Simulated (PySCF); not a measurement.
Electron correlation in Fr⁴⁸⁺ (francium, charge +48)

[Kr] 4d3, high-spin 4F determinant. Computed with PySCF 2.14 in an uncontracted even-tempered set (18 s from 5.9 bohr⁻², ratio 2.5; 14 p from 7.6 bohr⁻², ratio 2.5; 8 d from 7.6 bohr⁻², ratio 2.5; 4 f from 33 bohr⁻², ratio 2.7; 3 g from 49 bohr⁻², ratio 2.7), with scalar relativity by spin-free X2C-1e. Frozen: [Ar] 3d10; 11 electrons correlated; the 36 highest virtual orbitals of each spin left out.

```tsv
level	correlation energy (mhartree)
CCSD	-311.42
(T)	-0.96
CCSD(T)	-312.38
```

Diagnostics: T1 = 0.00045, D1 = 0.0011, largest double amplitude 0.022.

Spin-orbit coupling is strong in this species (close to jj coupling), so the high-spin LS determinant is a model state, not a physical level.

Cost of the coupled-cluster step: 120 s of wall time on 1 thread of Neoverse-V1 (shared host), for 11 correlated electrons.

Iterations:

```
CC2 = 0
CCSD nocc = (np.int64(7), np.int64(4)), nmo = (105, 105)
frozen orbitals [[0, 1, 2, 3, 4, 5, 6, 7, 8, 9, 10, 11, 12, 13, 119, 120, 121, 122, 123, 124, 125, 126, 127, 128, 129, 130, 131, 132, 133, 134, 135, 136, 137, 138, 139, 140, 141, 142, 143, 144, 145, 146, 147, 148, 149, 150, 151, 152, 153, 154], [0, 1, 2, 3, 4, 5, 6, 7, 8, 9, 10, 11, 12, 13, 119, 120, 121, 122, 123, 124, 125, 126, 127, 128, 129, 130, 131, 132, 133, 134, 135, 136, 137, 138, 139, 140, 141, 142, 143, 144, 145, 146, 147, 148, 149, 150, 151, 152, 153, 154]]
max_cycle = 100
direct = 0
conv_tol = 1e-08
conv_tol_normt = 1e-06
diis_space = 8
diis_start_cycle = 0
Init t2, MP2 energy = -0.295930690790299
Init E_corr(UCCSD) = -0.295930690790803
cycle = 1  E_corr(UCCSD) = -0.30974535467539  dE = -0.0138146639  norm(t1,t2) = 0.00651501
cycle = 2  E_corr(UCCSD) = -0.311212441420151  dE = -0.00146708674  norm(t1,t2) = 0.000882372
cycle = 3  E_corr(UCCSD) = -0.311421836018641  dE = -0.000209394598  norm(t1,t2) = 0.000143832
cycle = 4  E_corr(UCCSD) = -0.311418665643716  dE = 3.17037492e-06  norm(t1,t2) = 5.56676e-06
cycle = 5  E_corr(UCCSD) = -0.311418672669688  dE = -7.02597203e-09  norm(t1,t2) = 2.23643e-07
UCCSD converged
E(UCCSD) = -22642.48081674474  E_corr = -0.3114186726696884
UCCSD(T) correction = -0.00095794030417155
```

At this charge the one-electron X2C treatment keeps the bare 1/r₁₂, with no two-electron picture change or Breit term. The effect here is smaller than on the frozen 1s shell; and a scalar Hamiltonian misses the large spin-orbit splitting of the p shells, which matters for ns² → np² pairs.

Spin-orbit coupling is strong in this species, so the high-spin LS determinant is a model state.
